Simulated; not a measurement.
Born–Oppenheimer molecular dynamics of FH10N3Si (15 atoms, charge 0, multiplicity 1). It starts from a rough guess of a transition structure, not a stationary point.

Computed with UKS B3LYP-D4/STO-3G.

```json
{
 "ensemble": "NVE (velocity Verlet)",
 "time step": "0.5 fs",
 "steps asked": "150",
 "starting velocities drawn for": "1000 K",
 "seed": "702552"
}
```

Frames 0.5 fs apart, positions in Å, forces in eV/Å.

Velocities at 50.0 fs (Å/ps):

```
Si -1.24 -2.94 4.29
N 3.69 6.64 -0.49
H -6.66 14.66 2.41
H -3.88 -19.89 11.04
N -2.45 -0.60 -8.52
H -15.82 -34.43 -26.92
F -0.24 4.19 -2.81
H 44.79 -1.16 -21.43
N 0.84 -0.93 6.73
H 27.55 16.56 -25.30
H -56.26 -69.83 19.20
H 12.70 2.72 2.89
H 0.46 2.86 8.43
H 10.23 18.68 2.95
H -2.93 1.74 -8.12
```

```xyz
15
Properties=species:S:1:pos:R:3:forces:R:3 time_fs=50.0 energy_less_start_eV=0.632 T=626
Si -0.666 -1.233 -0.280 1.98 4.22 -0.88
N -0.538 0.139 1.319 -2.83 -2.11 1.51
H 0.205 -2.366 -0.089 -0.33 -0.75 0.24
H -1.999 -1.534 0.295 0.52 -0.43 -0.45
N -1.271 -0.338 -1.758 -0.98 -1.52 0.15
H 1.347 0.481 -0.243 1.20 -0.22 -0.32
F 1.146 -0.439 -1.003 -2.73 -0.17 1.86
H 0.442 0.746 1.316 1.76 1.16 -0.85
N 1.605 1.273 0.674 -1.77 0.82 0.11
H -1.397 0.778 1.230 0.92 -0.10 -0.64
H -0.818 -0.269 2.327 1.23 0.25 -2.28
H -2.272 -0.763 -1.974 2.12 1.00 -0.46
H -0.643 -0.271 -2.663 -1.36 -0.64 1.82
H 2.542 1.151 1.137 -0.01 0.04 -0.25
H 1.544 2.317 0.374 0.27 -1.56 0.45
15
Properties=species:S:1:pos:R:3:forces:R:3 time_fs=50.5 energy_less_start_eV=0.629 T=628
Si -0.667 -1.235 -0.278 1.58 4.45 -0.82
N -0.536 0.142 1.319 -2.62 -2.73 1.86
H 0.202 -2.359 -0.088 -0.17 -0.87 0.25
H -2.000 -1.545 0.300 0.58 -0.40 -0.50
N -1.272 -0.338 -1.762 -0.73 -1.47 0.62
H 1.340 0.464 -0.257 1.28 -0.04 -0.16
F 1.146 -0.437 -1.004 -2.65 -0.23 1.74
H 0.467 0.746 1.304 1.65 1.14 -0.69
N 1.606 1.273 0.677 -1.68 0.70 -0.10
H -1.382 0.787 1.217 0.66 0.01 -0.55
H -0.845 -0.304 2.334 1.44 0.77 -2.92
H -2.263 -0.760 -1.973 1.80 0.87 -0.56
H -0.644 -0.271 -2.656 -1.23 -0.64 1.57
H 2.547 1.160 1.138 -0.12 0.02 -0.25
H 1.543 2.316 0.370 0.21 -1.58 0.51
15
Properties=species:S:1:pos:R:3:forces:R:3 time_fs=51.0 energy_less_start_eV=0.599 T=646
Si -0.667 -1.236 -0.276 1.20 4.66 -0.73
N -0.535 0.144 1.319 -2.25 -3.25 1.96
H 0.197 -2.355 -0.086 -0.04 -0.96 0.24
H -2.000 -1.556 0.304 0.62 -0.37 -0.55
N -1.273 -0.339 -1.766 -0.41 -1.39 1.24
H 1.337 0.446 -0.271 1.31 0.13 -0.02
F 1.145 -0.435 -1.005 -2.56 -0.32 1.59
H 0.495 0.750 1.291 1.49 1.09 -0.53
N 1.606 1.272 0.681 -1.50 0.49 -0.27
H -1.366 0.795 1.202 0.35 0.14 -0.45
H -0.868 -0.336 2.334 1.57 1.20 -3.29
H -2.249 -0.756 -1.974 1.31 0.68 -0.68
H -0.648 -0.271 -2.646 -0.98 -0.60 1.18
H 2.551 1.169 1.138 -0.24 -0.01 -0.22
H 1.542 2.311 0.368 0.14 -1.47 0.53
15
Properties=species:S:1:pos:R:3:forces:R:3 time_fs=51.5 energy_less_start_eV=0.546 T=677
Si -0.667 -1.236 -0.274 0.87 4.82 -0.62
N -0.534 0.146 1.319 -1.78 -3.67 1.87
H 0.193 -2.353 -0.083 0.08 -1.01 0.22
H -1.999 -1.569 0.306 0.63 -0.35 -0.59
N -1.275 -0.340 -1.770 -0.03 -1.25 1.99
H 1.336 0.429 -0.286 1.30 0.29 0.13
F 1.144 -0.433 -1.006 -2.45 -0.43 1.42
H 0.527 0.756 1.276 1.29 1.02 -0.37
N 1.605 1.272 0.684 -1.24 0.20 -0.40
H -1.349 0.803 1.186 0.02 0.26 -0.36
H -0.887 -0.366 2.326 1.63 1.53 -3.44
H -2.233 -0.750 -1.976 0.65 0.41 -0.80
H -0.655 -0.274 -2.633 -0.62 -0.53 0.65
H 2.556 1.179 1.138 -0.36 -0.06 -0.18
H 1.542 2.303 0.367 0.04 -1.23 0.50
15
Properties=species:S:1:pos:R:3:forces:R:3 time_fs=52.0 energy_less_start_eV=0.482 T=714
Si -0.668 -1.236 -0.272 0.59 4.93 -0.50
N -0.534 0.148 1.320 -1.29 -3.98 1.61
H 0.189 -2.353 -0.080 0.16 -1.00 0.19
H -1.996 -1.582 0.307 0.61 -0.34 -0.62
N -1.276 -0.341 -1.774 0.39 -1.07 2.84
H 1.339 0.412 -0.300 1.25 0.45 0.27
F 1.143 -0.431 -1.007 -2.34 -0.56 1.22
H 0.562 0.765 1.261 1.05 0.93 -0.19
N 1.605 1.272 0.688 -0.87 -0.14 -0.50
H -1.331 0.812 1.169 -0.27 0.34 -0.28
H -0.903 -0.393 2.310 1.60 1.78 -3.41
H -2.215 -0.742 -1.980 -0.16 0.08 -0.94
H -0.663 -0.277 -2.619 -0.14 -0.44 0.01
H 2.559 1.188 1.138 -0.48 -0.11 -0.13
H 1.542 2.291 0.367 -0.09 -0.87 0.43
15
Properties=species:S:1:pos:R:3:forces:R:3 time_fs=52.5 energy_less_start_eV=0.423 T=749
Si -0.668 -1.236 -0.270 0.39 4.98 -0.37
N -0.534 0.149 1.321 -0.84 -4.16 1.19
H 0.185 -2.356 -0.076 0.20 -0.93 0.15
H -1.991 -1.596 0.307 0.56 -0.32 -0.63
N -1.278 -0.342 -1.777 0.80 -0.86 3.74
H 1.345 0.397 -0.313 1.18 0.61 0.41
F 1.141 -0.429 -1.007 -2.22 -0.72 1.00
H 0.600 0.775 1.245 0.75 0.82 0.02
N 1.604 1.272 0.691 -0.40 -0.50 -0.61
H -1.315 0.823 1.152 -0.50 0.37 -0.19
H -0.915 -0.414 2.285 1.50 1.92 -3.21
H -2.198 -0.735 -1.986 -1.03 -0.28 -1.07
H -0.672 -0.282 -2.604 0.40 -0.34 -0.68
H 2.561 1.197 1.137 -0.57 -0.18 -0.06
H 1.542 2.278 0.368 -0.23 -0.41 0.31
15
Properties=species:S:1:pos:R:3:forces:R:3 time_fs=53.0 energy_less_start_eV=0.373 T=778
Si -0.668 -1.235 -0.268 0.26 4.96 -0.23
N -0.533 0.149 1.323 -0.43 -4.15 0.61
H 0.182 -2.361 -0.072 0.21 -0.82 0.09
H -1.985 -1.610 0.305 0.49 -0.30 -0.63
N -1.279 -0.344 -1.779 1.15 -0.65 4.57
H 1.354 0.383 -0.325 1.08 0.75 0.55
F 1.139 -0.428 -1.008 -2.11 -0.88 0.77
H 0.639 0.788 1.229 0.36 0.66 0.28
N 1.603 1.272 0.694 0.20 -0.83 -0.74
H -1.299 0.833 1.134 -0.64 0.31 -0.09
H -0.923 -0.432 2.253 1.32 1.95 -2.83
H -2.183 -0.728 -1.995 -1.85 -0.62 -1.19
H -0.679 -0.287 -2.591 0.96 -0.25 -1.35
H 2.562 1.206 1.137 -0.63 -0.26 0.02
H 1.540 2.264 0.370 -0.38 0.12 0.16
15
Properties=species:S:1:pos:R:3:forces:R:3 time_fs=53.5 energy_less_start_eV=0.335 T=801
Si -0.668 -1.234 -0.266 0.21 4.87 -0.10
N -0.533 0.148 1.324 -0.08 -3.93 -0.15
H 0.180 -2.368 -0.068 0.19 -0.66 0.03
H -1.978 -1.626 0.301 0.40 -0.29 -0.61
N -1.280 -0.345 -1.781 1.36 -0.48 5.18
H 1.365 0.370 -0.336 0.97 0.86 0.67
F 1.137 -0.426 -1.008 -1.99 -1.03 0.56
H 0.680 0.802 1.214 -0.17 0.41 0.63
N 1.603 1.271 0.697 0.94 -1.05 -0.96
H -1.285 0.845 1.116 -0.67 0.17 0.03
H -0.928 -0.445 2.214 1.02 1.83 -2.25
H -2.172 -0.723 -2.006 -2.43 -0.88 -1.25
H -0.685 -0.293 -2.581 1.41 -0.17 -1.88
H 2.562 1.214 1.136 -0.63 -0.33 0.12
H 1.539 2.250 0.372 -0.52 0.66 -0.01
15
Properties=species:S:1:pos:R:3:forces:R:3 time_fs=54.0 energy_less_start_eV=0.309 T=815
Si -0.668 -1.232 -0.264 0.24 4.71 0.02
N -0.533 0.147 1.325 0.26 -3.45 -1.14
H 0.177 -2.377 -0.063 0.14 -0.46 -0.04
H -1.970 -1.642 0.296 0.29 -0.27 -0.57
N -1.281 -0.347 -1.782 1.38 -0.40 5.42
H 1.378 0.360 -0.346 0.84 0.93 0.76
F 1.135 -0.424 -1.008 -1.88 -1.13 0.38
H 0.720 0.818 1.200 -0.91 0.05 1.08
N 1.602 1.271 0.699 1.84 -1.08 -1.31
H -1.273 0.857 1.098 -0.61 -0.06 0.17
H -0.930 -0.453 2.170 0.60 1.51 -1.44
H -2.167 -0.720 -2.021 -2.64 -0.99 -1.22
H -0.686 -0.300 -2.576 1.67 -0.12 -2.13
H 2.559 1.221 1.135 -0.58 -0.40 0.22
H 1.536 2.237 0.375 -0.65 1.15 -0.18
15
Properties=species:S:1:pos:R:3:forces:R:3 time_fs=54.5 energy_less_start_eV=0.312 T=813
Si -0.668 -1.230 -0.263 0.34 4.49 0.11
N -0.533 0.145 1.327 0.65 -2.68 -2.35
H 0.175 -2.386 -0.059 0.09 -0.24 -0.11
H -1.961 -1.659 0.290 0.16 -0.24 -0.52
N -1.282 -0.349 -1.782 1.20 -0.42 5.18
H 1.394 0.352 -0.353 0.69 0.94 0.81
F 1.132 -0.423 -1.008 -1.76 -1.19 0.25
H 0.757 0.833 1.189 -1.85 -0.44 1.63
N 1.602 1.270 0.702 2.86 -0.86 -1.83
H -1.262 0.869 1.081 -0.48 -0.33 0.32
H -0.931 -0.458 2.122 0.03 0.97 -0.39
H -2.169 -0.719 -2.039 -2.40 -0.93 -1.08
H -0.684 -0.306 -2.576 1.68 -0.11 -2.04
H 2.556 1.227 1.135 -0.46 -0.45 0.32
H 1.531 2.228 0.377 -0.75 1.50 -0.31
15
Properties=species:S:1:pos:R:3:forces:R:3 time_fs=55.0 energy_less_start_eV=0.364 T=781
Si -0.668 -1.228 -0.261 0.50 4.22 0.16
N -0.533 0.142 1.328 1.13 -1.66 -3.72
H 0.174 -2.396 -0.055 0.02 -0.02 -0.17
H -1.952 -1.676 0.283 0.03 -0.21 -0.45
N -1.282 -0.351 -1.781 0.89 -0.52 4.49
H 1.411 0.347 -0.359 0.52 0.90 0.82
F 1.130 -0.422 -1.009 -1.64 -1.18 0.19
H 0.790 0.848 1.181 -2.91 -1.01 2.25
N 1.602 1.269 0.704 3.91 -0.40 -2.49
H -1.252 0.880 1.064 -0.32 -0.62 0.47
H -0.932 -0.460 2.074 -0.68 0.18 0.85
H -2.176 -0.720 -2.059 -1.80 -0.74 -0.82
H -0.678 -0.313 -2.581 1.44 -0.13 -1.64
H 2.551 1.232 1.136 -0.28 -0.47 0.43
H 1.524 2.221 0.378 -0.80 1.66 -0.38
15
Properties=species:S:1:pos:R:3:forces:R:3 time_fs=55.5 energy_less_start_eV=0.465 T=723
Si -0.668 -1.225 -0.259 0.70 3.92 0.18
N -0.533 0.140 1.328 1.68 -0.49 -5.09
H 0.172 -2.407 -0.052 -0.04 0.20 -0.22
H -1.943 -1.694 0.274 -0.10 -0.16 -0.37
N -1.282 -0.352 -1.779 0.52 -0.67 3.46
H 1.429 0.343 -0.363 0.34 0.80 0.79
F 1.127 -0.421 -1.009 -1.52 -1.11 0.19
H 0.817 0.860 1.179 -3.87 -1.55 2.80
N 1.603 1.268 0.706 4.73 0.20 -3.18
H -1.243 0.889 1.048 -0.15 -0.88 0.60
H -0.935 -0.462 2.027 -1.48 -0.75 2.15
H -2.187 -0.724 -2.081 -0.97 -0.47 -0.48
H -0.669 -0.321 -2.590 1.01 -0.16 -1.01
H 2.546 1.236 1.138 -0.05 -0.46 0.54
H 1.516 2.219 0.378 -0.80 1.60 -0.37
```

Of the whole run (75 fs, mean temperature of the second half 804 K): The conserved energy stayed within 0.44 meV per atom of its start (net change 0.22 meV per atom), so the integration is sound. A run of 0.075 ps of so small a system gives no equilibrium averages. The orbitals stay closed-shell, which can raise the energy where a bond breaks towards radicals; this wasn't checked here. Limits of this set-up: minimal basis.

Run time: 11 min on 1 CPU thread of a shared host.
